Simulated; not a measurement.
Values are calculated unless marked as measured or tabulated.
Hs IV, 105 electrons, occupied as [Rn] 5f14 6d2 7s1 7d2 (not the ground configuration). Code: a radial shooting solver on a logarithmic mesh with Libxc functionals. Model: Dirac Kohn-Sham, LDA (Slater exchange, Perdew-Wang correlation), spin-unpolarised, spherical densities, finite nucleus; open shells fill j = l - 1/2 first; Fermi nuclear charge, rms radius 5.97 fm (estimated from 0.836 A^(1/3) + 0.57 fm).

Normalised radial functions P(r) = r R(r) (large component), r in bohr:

r,6p1/2,6d3/2,6d5/2
0.0005447,0.0211,0.0000,0.0000
0.0007562,0.0273,0.0000,0.0000
0.001041,0.0349,0.0001,0.0000
0.001446,0.0451,0.0002,0.0000
0.001991,0.0582,0.0003,0.0001
0.002764,0.0760,0.0006,0.0002
0.003806,0.0989,0.0013,0.0005
0.005283,0.1292,0.0027,0.0013
0.007276,0.1651,0.0055,0.0031
0.0101,0.2046,0.0115,0.0072
0.01391,0.2354,0.0230,0.0159
0.01931,0.2369,0.0453,0.0340
0.02659,0.1773,0.0826,0.0665
0.03691,0.0276,0.1388,0.1187
0.05083,-0.1799,0.1981,0.1797
0.07057,-0.3254,0.2196,0.2141
0.09718,-0.2106,0.1354,0.1535
0.1349,0.1892,-0.0809,-0.0428
0.1858,0.4509,-0.2820,-0.2557
0.2579,0.0897,-0.2105,-0.2332
0.3552,-0.5470,0.1710,0.1135
0.493,-0.4480,0.4460,0.4253
0.679,0.4760,0.1722,0.2313
0.9425,1.1344,-0.4605,-0.3661
1.298,0.9373,-0.8689,-0.8172
1.802,0.4013,-0.8030,-0.8198
2.481,0.0906,-0.4514,-0.4957
3.445,0.0086,-0.1446,-0.1728
4.744,0.0003,-0.0242,-0.0319
6.585,0.0000,-0.0015,-0.0022
9.068,0.0000,0.0000,0.0000
12.59,0.0000,0.0000,0.0000

6p1/2: eigenvalue -115.15 eV, 4 radial nodes at r = 0.0386, 0.117, 0.269, 0.584 bohr, <r> = 1.10 bohr, 90 % of the charge inside 1.56 bohr. 6d3/2: eigenvalue -45.440 eV, 3 radial nodes at r = 0.121, 0.313, 0.747 bohr, <r> = 1.67 bohr, 90 % of the charge inside 2.43 bohr. 6d5/2 (empty): eigenvalue -42.542 eV, 3 radial nodes at r = 0.127, 0.325, 0.779 bohr, <r> = 1.75 bohr, 90 % of the charge inside 2.54 bohr.

The run behind this needed 0.29 s of wall time on one thread of Arm Neoverse N1. The host was shared with other jobs.
